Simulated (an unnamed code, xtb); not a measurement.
## Relative energy of two isomers of CH6FNSi

Structure X: `C[Si@H](N)F`, a singlet. Structure Y: `CN[SiH2]F`, a singlet. Both are isolated molecules in the gas phase, relaxed with PBE0-D3(BJ)/pcseg-1; the shapes shown needn't be the lowest conformers.

X (Å):

```tsv
atom	x (Å)	y (Å)	z (Å)
C	0.5109	-0.4473	0.3665
F	-1.6921	-0.1040	2.0665
N	-1.8811	0.9815	-0.5096
Si	-1.3351	-0.3074	0.4754
H	0.8235	-0.6938	-0.6550
H	0.8819	-1.2272	1.0420
H	0.9918	0.4965	0.6542
H	-2.0730	-1.5277	0.0610
H	-2.8669	1.0886	-0.7162
H	-1.4145	1.8807	-0.4962
```

Y (Å):

```yaml
atoms:
  - { symbol: C, position_ang: [-1.4787, 1.2225, 0.5180] }
  - { symbol: F, position_ang: [1.2035, -1.2026, 0.9239] }
  - { symbol: N, position_ang: [-0.8409, 0.2531, -0.3496] }
  - { symbol: Si, position_ang: [-0.2273, -1.2649, 0.1255] }
  - { symbol: H, position_ang: [-1.8885, 0.7104, 1.3965] }
  - { symbol: H, position_ang: [-0.7874, 1.9982, 0.8782] }
  - { symbol: H, position_ang: [-2.3169, 1.7144, 0.0081] }
  - { symbol: H, position_ang: [-0.5238, 0.6357, -1.2327] }
  - { symbol: H, position_ang: [-1.1800, -1.8793, 1.0841] }
  - { symbol: H, position_ang: [0.0222, -2.0554, -1.1053] }
```

Estimate E(Y) − E(X) at the level CCSD(T)/def2-SVP + ΔMP2/def2-TZVPP.

Calculated at CCSD(T)/def2-SVP + ΔMP2/def2-TZVPP: E(Y) − E(X) = +86.2 kJ/mol, so structure X lies lower.

How the difference moves with the method:

```csv
level,geometry,E(Y) − E(X) (kJ/mol),departure from the last row (kJ/mol),"job, with rough time for the two"
PBE0-D3(BJ)/pcseg-1,PBE0-D3(BJ)/pcseg-1,+81.6,−4.6,"optimisation, 39 s"
HF/def2-SVP,PBE0-D3(BJ)/pcseg-1,+71.5,−14.7,part of the CCSD(T) run
MP2/def2-SVP,PBE0-D3(BJ)/pcseg-1,+76.1,−10.1,part of the CCSD(T) run
CCSD(T)/def2-SVP,PBE0-D3(BJ)/pcseg-1,+70.5,−15.7,single point
CCSD(T)/def2-SVP + ΔMP2/def2-TZVPP,PBE0-D3(BJ)/pcseg-1,+86.2,,"single point, 13 s"
```

As drawn, Y has 1 C–N, 1 Si–H in place of 1 C–Si, 1 N–H.

The levels shown agree on the order. The largest departure from CCSD(T)/def2-SVP + ΔMP2/def2-TZVPP is that of CCSD(T)/def2-SVP, 15.7 kJ/mol. Levels run at GFN2-xTB geometries aren't shown. The last row adds to CCSD(T) the change of the MP2 difference between the two basis sets, here +15.7 kJ/mol, a large step that makes the value less sure.

With harmonic frequencies from PBE0-D3(BJ)/pcseg-1 (ideal gas, rigid rotor, one conformer each, 298.15 K, 1 atm): on the last row, ΔE + ΔZPE = +87.4, ΔH = +86.3, ΔG = +87.2 kJ/mol.

The correlated steps freeze 8 core orbitals. Codes used: unnamed code; the last row on 1 thread of AMD EPYC 9R45 96-Core Processor (Zen 5) on a shared host.

Cost: 14 timed runs behind this (inputs of 10 atoms), on one thread of AMD EPYC 9R45 (Zen 5). The machines were shared with other jobs. The unnamed code was a development build.
